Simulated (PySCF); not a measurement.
**Bonding in `CCP(C)c1ccncc1`**

Species: C8H12NP.
SMILES with atom numbers: `[CH3:1][CH2:2][P:3]([CH3:4])[c:5]1[cH:6][cH:7][n:8][cH:9][cH:10]1` (hydrogens: H11, H12, H13 on C1; H14, H15 on C2; H16, H17, H18 on C4; H19 on C6; H20 on C7; H21 on C9; H22 on C10)

Structure used (GFN2-xTB), in Å, numbered top down from 1:
```
atom  x, y, z in Å
C1    -3.2064    0.4784    0.4222
C2    -1.7041    0.6334    0.6246
P3    -0.7701    0.2860   -0.9510
C4    -0.9897   -1.5559   -1.0030
C5     0.9565    0.2856   -0.3238
C6     1.9394   -0.2788   -1.1362
C7     3.2562   -0.2606   -0.7141
N8     3.6473    0.2823    0.4275
C9     2.7229    0.8414    1.1873
C10    1.3754    0.8787    0.8625
H11   -3.7428    0.7735    1.3223
H12   -3.5456    1.1045   -0.4010
H13   -3.4670   -0.5532    0.1971
H14   -1.3525   -0.0282    1.4223
H15   -1.4900    1.6680    0.9063
H16   -0.3564   -1.9734   -1.7823
H17   -2.0252   -1.7783   -1.2522
H18   -0.7358   -2.0090   -0.0453
H19    1.6759   -0.7199   -2.0866
H20    4.0421   -0.6992   -1.3158
H21    3.0813    1.2827    2.1091
H22    0.6785    1.3616    1.5291
```

Bond orders from the PBE0/pcSseg-1 density (PySCF). The structure is a single GFN2-xTB conformer in the gas phase; no vibrational or solvent corrections.

Question: How far do the computed orders between heavy atoms stray from the drawn ones?

Answer: The largest departure is 0.123, at C5–C6 (drawn aromatic, 1.377), counting aromatic bonds as 1.5. The bonds drawn aromatic range from 1.38 to 1.49.

Question: Give the Mayer order of every bond, beside its length.

Answer: 
| bond | drawn as | length (Å) | Mayer order |
| --- | --- | --- | --- |
| C1–C2 | single | 1.524 | 1.052 |
| C2–P3 | single | 1.864 | 0.970 |
| P3–C4 | single | 1.856 | 0.988 |
| P3–C5 | single | 1.837 | 0.916 |
| C5–C6 | aromatic | 1.394 | 1.377 |
| C6–C7 | aromatic | 1.383 | 1.426 |
| C7–N8 | aromatic | 1.323 | 1.467 |
| N8–C9 | aromatic | 1.321 | 1.490 |
| C9–C10 | aromatic | 1.387 | 1.398 |
| C10–C5 | aromatic | 1.391 | 1.387 |
| C1–H11 | single | 1.089 | 0.963 |
| C1–H12 | single | 1.088 | 0.961 |
| C1–H13 | single | 1.088 | 0.964 |
| C2–H14 | single | 1.094 | 0.926 |
| C2–H15 | single | 1.093 | 0.936 |
| C4–H16 | single | 1.088 | 0.956 |
| C4–H17 | single | 1.088 | 0.951 |
| C4–H18 | single | 1.090 | 0.942 |
| C6–H19 | single | 1.080 | 0.957 |
| C7–H20 | single | 1.083 | 0.971 |
| C9–H21 | single | 1.083 | 0.971 |
| C10–H22 | single | 1.079 | 0.963 |

By pair of heavy elements: C–C: lowest C1–C2 (1.052, 1.524 Å), highest C6–C7 (1.426, 1.383 Å). C–P: lowest P3–C5 (0.916, 1.837 Å), highest P3–C4 (0.988, 1.856 Å); in 2 of the 3 pairs the longer bond (by over 0.003 Å) has the higher order (by 0.02 or more). C–N: lowest C7–N8 (1.467, 1.323 Å), highest N8–C9 (1.490, 1.321 Å).

Question: Sum the orders of all bonds at each heavy atom with more than one neighbour and set the sums beside the valence in the SMILES.

Answer: C1 3.940 (drawn 4), C2 3.884 (drawn 4), P3 2.874 (drawn 3), C4 3.837 (drawn 4), C5 3.680 (drawn 4), C6 3.760 (drawn 4), C7 3.864 (drawn 4), N8 2.957 (drawn 3), C9 3.859 (drawn 4), C10 3.748 (drawn 4). Orders between atoms that aren't bonded are not in these sums.

For a closed shell the Mayer order of atoms A and B is Σ (PS)μν (PS)νμ over the basis functions μ on A and ν on B, with P the density and S the overlap matrix.

Time and hardware: the PBE0/pcSseg-1 NMR shielding run behind this (22 atoms in its input) took 1.9 min of wall time on one thread of Arm Neoverse N1, with a peak memory of 1.1 GiB. The host was shared with other jobs, which can slow a run.
